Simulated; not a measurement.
The numbers below are computed, except where a source is named.
Cf V, configuration [Xe] 4f14 5d10 5f(up 5, down 5) 6p6 6s(up 0, down 0) (spins set by hand, not the high-spin state).

Level of theory: scalar-relativistic Kohn-Sham, BLYP, spin-polarised, spherical densities, finite nucleus; Fermi nuclear charge, rms radius 5.84 fm (estimated from 0.836 A^(1/3) + 0.57 fm) (a radial shooting solver on a logarithmic mesh with Libxc functionals).

Energy parts (eV):
| part | energy |
|---|---|
| total | -895456.24 |
| kinetic | 1082403.20 |
| electron-nucleus | -2289647.69 |
| Hartree | 326201.57 |
| exchange-correlation | -14413.31 |

Orbitals (lengths in bohr, moments of r in powers of bohr; r(90%) holds 90 % of the orbital's charge):
| orbital | occ. | eigenvalue (eV) | <1/r> | r(90%) |
|---|---|---|---|---|
| 1s | 2 | -135542.5 | 138.0 | 0.0231 |
| 2s | 2 | -26014.85 | 32.58 | 0.0815 |
| 2p | 6 | -21115.32 | 26.21 | 0.0809 |
| 3s | 2 | -6731.751 | 11.94 | 0.198 |
| 3p | 6 | -5391.235 | 10.17 | 0.210 |
| 3d | 10 | -4337.237 | 9.356 | 0.198 |
| 4s | 2 | -1808.606 | 5.229 | 0.413 |
| 4p | 6 | -1371.768 | 4.520 | 0.453 |
| 4d | 10 | -970.5276 | 4.080 | 0.479 |
| 4f | 14 | -559.4983 | 3.741 | 0.485 |
| 5s | 2 | -445.7049 | 2.408 | 0.830 |
| 5p | 6 | -306.5372 | 2.055 | 0.947 |
| 5d | 10 | -170.7156 | 1.723 | 1.12 |
| 5f | 10 | -47.1357 | 1.194 | 1.73 |
| 6s | 0 | -98.9196 | 1.038 | 1.81 |
| 6p | 6 | -64.9494 | 0.8262 | 2.23 |

The highest occupied level is 5f at -47.136 eV. The configuration is held as typed, so some empty levels lie below it. The density falls to 0.001 e/bohr^3 at r = 3.27 bohr. Summed over all electrons, <r^2> = 45.53 bohr^2, which gives a Langevin (diamagnetic) susceptibility term of -36.1 x 10^-6 cm^3/mol. The electron density at the nucleus is 1.149e+07 e/bohr^3 (large components only).

Run on one thread of a shared host, so times are rough (Intel(R) Xeon(R) Platinum 8259CL CPU @ 2.50GHz): 0.49 s of CPU time, 0.49 s wall, 16 iterations on 2228 mesh points.
